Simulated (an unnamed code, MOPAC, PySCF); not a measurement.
Isomers of CH6GaN: 1 is [GaH]([NH2])[CH3], 2 is C[NH][GaH2]; one conformer of each (the lowest of an xTB search), B3LYP-D3(BJ)/def2-TZVP minima.
Isomer 1 (charge 0, multiplicity 1):
```xyz
9

C     -1.47434    -0.28693     0.13629
Ga     0.22605     0.71592     0.16182
N      1.77458    -0.22705    -0.08222
H     -1.30599    -1.35076    -0.03151
H     -2.12728     0.09056    -0.65287
H     -2.00305    -0.16374     1.08334
H      0.40400     2.25839     0.37171
H      2.69258     0.18630    -0.08666
H      1.81346    -1.22267    -0.22848
```
Isomer 2 (charge 0, multiplicity 1):
```xyz
9

C     -1.276     0.158     0.142
N     -0.016    -0.564     0.138
Ga     1.667     0.116    -0.049
H     -1.938    -0.161    -0.671
H     -1.821     0.035     1.084
H     -1.088     1.225     0.011
H     -0.132    -1.559     0.257
H      2.841    -0.914    -0.013
H      1.762     1.665    -0.228
```

No zero-point or thermal terms.

Cores are frozen in the correlated methods. Filled d and f shells under p-block atoms count as core. CBS(a, b) extrapolates the correlation energy as X⁻³ and adds the Hartree–Fock energy of set b. Rows in 3-21G, 6-31G*, LANL2DZ carry no dispersion term and start afresh at each structure (6-31G* with six Cartesian d functions); the Pople sets are all-electron and without relativity. LANL2DZ brings its own core potentials from Na on. The state reached by AM1, PM3, PM6 isn't checked.

Programs: unnamed code; MOPAC for AM1, PM3, PM6 (differences of heats of formation); PySCF for 3-21G rows, 6-31G* rows, LANL2DZ rows, the dispersion terms. Each number belongs to the level named beside it.

Other levels give for the electronic energy of isomer 2 less that of isomer 1: PBE/def2-TZVPP 16.46; B3LYP/def2-TZVPP 16.58; B3LYP-D3(BJ)/def2-TZVPP 16.36; wB97M-V/def2-TZVPP 17.40; MP2/CBS(cc-pVTZ, cc-pVQZ) + ΔCCSD(T)/cc-pVTZ 17.69 kcal/mol.

Common cheap choices:

```json
[
 {"level": "AM1", "electronic energy of isomer 2 less that of isomer 1 (kcal/mol)": "4.17", "less 17.69 (MP2/CBS(cc-pVTZ, cc-pVQZ) + ΔCCSD(T)/cc-pVTZ)": "-13.53"},
 {"level": "PM3", "electronic energy of isomer 2 less that of isomer 1 (kcal/mol)": "4.39", "less 17.69 (MP2/CBS(cc-pVTZ, cc-pVQZ) + ΔCCSD(T)/cc-pVTZ)": "-13.31"},
 {"level": "PM6", "electronic energy of isomer 2 less that of isomer 1 (kcal/mol)": "0.74", "less 17.69 (MP2/CBS(cc-pVTZ, cc-pVQZ) + ΔCCSD(T)/cc-pVTZ)": "-16.95"},
 {"level": "HF/3-21G", "electronic energy of isomer 2 less that of isomer 1 (kcal/mol)": "23.94", "less 17.69 (MP2/CBS(cc-pVTZ, cc-pVQZ) + ΔCCSD(T)/cc-pVTZ)": "6.24"},
 {"level": "BP86/6-31G*", "electronic energy of isomer 2 less that of isomer 1 (kcal/mol)": "12.07", "less 17.69 (MP2/CBS(cc-pVTZ, cc-pVQZ) + ΔCCSD(T)/cc-pVTZ)": "-5.62"},
 {"level": "B3LYP/3-21G", "electronic energy of isomer 2 less that of isomer 1 (kcal/mol)": "21.54", "less 17.69 (MP2/CBS(cc-pVTZ, cc-pVQZ) + ΔCCSD(T)/cc-pVTZ)": "3.84"},
 {"level": "B3LYP/6-31G*", "electronic energy of isomer 2 less that of isomer 1 (kcal/mol)": "12.21", "less 17.69 (MP2/CBS(cc-pVTZ, cc-pVQZ) + ΔCCSD(T)/cc-pVTZ)": "-5.48"},
 {"level": "B3LYP/LANL2DZ", "electronic energy of isomer 2 less that of isomer 1 (kcal/mol)": "20.30", "less 17.69 (MP2/CBS(cc-pVTZ, cc-pVQZ) + ΔCCSD(T)/cc-pVTZ)": "2.61"}
]
```
